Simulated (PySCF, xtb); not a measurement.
B(H)(Me)2(SH2) (C₂H₉BS), SMILES CBC.S (of its parts, which are bonded in the computed structure), neutral, multiplicity 1.

Geometry: PBE-D3(BJ)/def2-SVP. The structure was generated by enumeration; whether it is a known compound was not checked.

Level of theory: PySCF with C-PCM-ωB97X/def2-SVP.

The values are the electrostatic part of the solvation free energy, E(continuum) − E(gas) at the gas-phase geometry, in a cavity of scaled van der Waals radii (PySCF's table); cavitation and dispersion terms are not included. In vacuum the orbital gap is 12.48 eV. The dipole moment in vacuum is 3.40 D.

**Question.** Estimate the values in water (ε = 78.36), acetone (ε = 20.49), acetonitrile (ε = 35.69). (Estimate from the structure and the level; the computed values follow.)

**Answer.** 
| solvent | ε | ΔG(elec) (kcal/mol) | dipole (D) | gap (eV) |
|---|---|---|---|---|
| water | 78.36 | -6.2 | 4.56 | 13.35 |
| acetone | 20.49 | -6.0 | 4.50 | 13.31 |
| acetonitrile | 35.69 | -6.1 | 4.53 | 13.33 |

For comparison, GFN2-xTB/ALPB(water) (xtb, at the GFN2-xTB geometry, all terms of that model) gives -6.0 kcal/mol.
